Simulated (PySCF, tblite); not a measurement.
Isomers of C5H13N2 (doublet state). Calculated harmonic vibrations of the isolated species, GFN2-xTB (tblite), most abundant isotopes, no scaling. Errors from tens to a few hundred cm⁻¹ against measured bands are possible. One conformer each. Open shells enter through the occupations alone, without spin polarisation, and single modes of such species can be off by tens of per cent.

Electronic energies: B3LYP/pcH-1 single points on the GFN2-xTB geometries (PySCF, gas phase).

| SMILES | electronic energy, lowest = 0 (kcal/mol) |
| --- | --- |
| CCCN[CH]CN | 0.0 |
| CCCNCC[NH] | 12.3 |
| CC[C@@H](N)C[N]C | 5.7 |
| CC[CH]NCCN | 0.9 |
| CCCNC[CH]N | 1.5 |
| CC[C](CN)CN | 4.1 |
| CCC[N]CCN | 5.7 |

Problem. How do GFN2-xTB zero-point energies change the relative energies?

Solution. 
```csv
SMILES,ZPE (kcal/mol),of it from modes above 1550 cm⁻¹,electronic (kcal/mol),"with ZPE, lowest = 0 (kcal/mol)",lowest mode (cm⁻¹),rings
CCCN[CH]CN,111.6,59.4,0.0,0.0,46,0
CC[CH]NCCN,111.4,59.3,0.9,0.7,44,0
CCCNC[CH]N,111.5,57.1,1.5,1.4,43,0
CC[C](CN)CN,111.1,61.6,4.1,3.6,13i,0
CCC[N]CCN,111.4,58.2,5.7,5.5,39,0
CC[C@@H](N)C[N]C,110.9,58.2,5.7,5.0,77,0
CCCNCC[NH],111.3,56.1,12.3,12.0,41,0
```

The zero-point energies span 0.7 kcal/mol, from `CC[C@@H](N)C[N]C` to `CCCN[CH]CN`. Slightly imaginary modes are left out of the zero-point energy: `CC[C](CN)CN` 13.2i cm⁻¹. The lowest isomer stays, but the order above it changes.

Problem. And how do the electronic energies of GFN2-xTB itself compare?

Solution. `CCCN[CH]CN` 1.9; `CC[CH]NCCN` 3.5; `CCCNC[CH]N` 3.4; `CC[C](CN)CN` 12.7; `CCC[N]CCN` 1.1; `CC[C@@H](N)C[N]C` 0.0; `CCCNCC[NH]` 8.4 kcal/mol, lowest = 0. Against the energies above, taken from the same isomer `CCCN[CH]CN`, the largest difference is 7.6 kcal/mol.

Problem. What do entropy and thermal enthalpy add at 298.15 K and 1 bar (rigid rotor, harmonic oscillator, one conformer each)?

Solution. 
```
          SMILES  point group  symmetry number  S (cal/(mol K))  H − H(0) (kcal/mol)  ZPE + H − H(0) − TS (kcal/mol)
      CCCN[CH]CN           C1                1             98.2                 6.70                            89.0
      CC[CH]NCCN           C1                1             98.7                 6.74                            88.7
      CCCNC[CH]N           C1                1             97.8                 6.64                            89.0
       CCC[N]CCN           C1                1             97.0                 6.46                            88.9
CC[C@@H](N)C[N]C           C1                1             95.9                 6.58                            88.9
      CCCNCC[NH]           C1                1             95.8                 6.44                            89.2
```

S holds R ln(2S + 1) for the spin.

Not tabulated: `CC[C](CN)CN` (lowest mode only 13i cm⁻¹).

Wall time of the runs with 20 atoms in the input: PySCF (7 runs), 64 to 93 s each. They ran on one thread of Arm Neoverse V1 or Arm Neoverse V2. The times give a sense of scale. The hosts were shared, so the times are rough.
